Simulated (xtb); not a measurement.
Intended: O$_{2}$ (SMILES O=O), triplet, geometry from GFN2-xTB, xtb with GFN2-xTB.

xtb was given this input:
```
$ xtb mol.xyz --gfn 2 --chrg 0 --uhf 2 --iterations 3 --json

# file mol.xyz
2

O     -0.00000000    -0.00000000    -0.60491107
O      0.00000000     0.00000000     0.60491107
```

It wrote (shortened):

```
          :  -> SCF convergence          0.1000000E-05 Eh   :
          :  -> wf. convergence          0.1000000E-03 e    :
          :  Broyden damping             0.4000000          :
          :  net charge                          0          :
          :  unpaired electrons                  2          :
          ...................................................

 iter      E             dE          RMSdq      gap      omega  full diag
   1     -7.9122995 -0.791230E+01  0.398E+00   15.43       0.0  T
   2     -7.9123127 -0.132160E-04  0.240E+00   15.43       1.0  T
   3     -7.9123225 -0.981472E-05  0.548E-02   15.43       1.3  T

   *** convergence criteria cannot be satisfied within 3 iterations ***

         #    Occupation            Energy/Eh            Energy/eV
      -------------------------------------------------------------
         1        2.0000           -0.8272949             -22.5118
         2        2.0000           -0.7370976             -20.0574
         3        2.0000           -0.6616469             -18.0043
         4        2.0000           -0.6616469             -18.0043
         5        2.0000           -0.6383869             -17.3714
         6        1.0000           -0.4431225             -12.0580
         7        1.0000           -0.4431225             -12.0580 (HOMO)
         8                          0.1238274               3.3695 (LUMO)
ERROR STOP

Error termination. Backtrace:
      -------------------------------------------------------------
                  HL-Gap            0.5669499 Eh           15.4275 eV
             Fermi-level           -0.3502011 Eh           -9.5295 eV

 transition dipole moment (au) for excitation:           6           7
     X       Y       Z
  -0.0000   0.0000   0.0000  total (au/Debye):    0.000   0.000
 dE (eV)             :    0.000
 oscillator strength :  0.53085E-45

########################################################################
[ERROR] Program stopped due to fatal error
-3- Single point calculation terminated
-2- xtb_calculator_singlepoint: Electronic structure method terminated
-1- scf: Self consistent charge iterator did not converge
########################################################################

abnormal termination of xtb
```

Q: Why isn't this the intended calculation, and what should change?

A: --iterations 3 is too few SCF cycles. The run doesn't converge: `-1- scf: Self consistent charge iterator did not converge`. Mend: leave the default.
```diff
-$ xtb mol.xyz --gfn 2 --chrg 0 --uhf 2 --iterations 3 --json
+$ xtb mol.xyz --gfn 2 --chrg 0 --uhf 2 --json
```
The mended run converges in 6 cycles to a total energy of -7.90412 Eh. This includes 0.00820 Eh of repulsion energy, which the E column of the iterations leaves out. The electronic energy, -7.91232 Eh, was already reached at cycle 3, but the convergence criteria were not yet met.
